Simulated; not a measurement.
Species: the protactinium ion Pa7+. Configuration: [Hg] 6p4.

Calculated with a radial shooting solver on a logarithmic mesh with Libxc functionals: Dirac Kohn-Sham, PBE, spin-unpolarised, spherical densities, finite nucleus; open shells fill j = l - 1/2 first; Fermi nuclear charge, rms radius 5.6995 fm.

Energy parts (hartree):
part                       energy
total                 -27276.3993
kinetic                33171.3756
electron-nucleus      -69911.9388
Hartree                 9930.0221
exchange-correlation    -465.8582

Orbitals (lengths in bohr, moments of r in powers of bohr; r(90%) holds 90 % of the orbital's charge):
orbital	occ.	eigenvalue (hartree)	r(90%)	<r>
1s1/2	2	-4142.220	0.0257	0.01388
2s1/2	2	-773.0557	0.0909	0.05750
2p1/2	2	-745.9926	0.0788	0.04661
2p3/2	4	-612.7807	0.0922	0.05670
3s1/2	2	-196.7929	0.221	0.1496
3p1/2	2	-184.3321	0.213	0.1406
3p3/2	4	-153.7309	0.238	0.1588
3d3/2	4	-133.6502	0.213	0.1370
3d5/2	6	-127.4040	0.220	0.1424
4s1/2	2	-52.13422	0.467	0.3258
4p1/2	2	-46.50821	0.470	0.3242
4p3/2	4	-38.57248	0.521	0.3604
4d3/2	4	-29.51682	0.530	0.3577
4d5/2	6	-28.05204	0.546	0.3687
4f5/2	6	-16.16639	0.558	0.3594
4f7/2	8	-15.78848	0.566	0.3648
5s1/2	2	-13.91350	0.962	0.6814
5p1/2	2	-11.74053	1.01	0.7093
5p3/2	4	-9.87761	1.12	0.7864
5d3/2	4	-6.66452	1.27	0.8787
5d5/2	6	-6.38351	1.31	0.9048
6s1/2	2	-4.50863	1.99	1.422
6p1/2	2	-3.80920	2.16	1.539
6p3/2	2	-3.40479	2.37	1.690
5f5/2	0	-2.99081	1.88	1.238
5f7/2	0	-2.95221	1.91	1.255
7s1/2	0	-2.13000	3.67	2.660

The highest occupied level is 6p3/2 at -92.649 eV. Summed over all electrons, <r^2> = 35.33 bohr^2, which gives a Langevin (diamagnetic) susceptibility term of -28 x 10^-6 cm^3/mol. The electron density at the nucleus is 5.723e+06 e/bohr^3. For comparison, the ionisation energy in NIST's Atomic Spectra Database is 99 eV (theoretical). In exact Kohn-Sham theory the highest level is minus the ionisation energy, but local and semilocal functionals leave it too shallow, through self-interaction and a potential that decays too fast; potentials with the right tail come closer.

Beside tabulated values, note that spin-unpolarised runs miss the spin-polarisation part of the exchange energy of open shells.

Time and hardware: the calculation behind this took 0.19 s on one thread (processor not recorded).
